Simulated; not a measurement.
The gradient vanishes at this geometry of GeH4.

```xyz
5

Ge     0.0000     0.0000     0.0000
H     -0.6383    -0.8712    -1.0764
H      0.5583    -0.8873     1.1072
H     -1.0504     0.9394     0.5824
H      1.1303     0.8192    -0.6134
```
Charge 0, spin multiplicity 1.

Task: A frequency calculation with frozen-core MP2/def2-TZVP, restricted follows. What does it show?

Result: Minimum. Vibrational wavenumbers (cm⁻¹): 851, 851, 851, 954, 954, 2244, 2244, 2244, 2245.
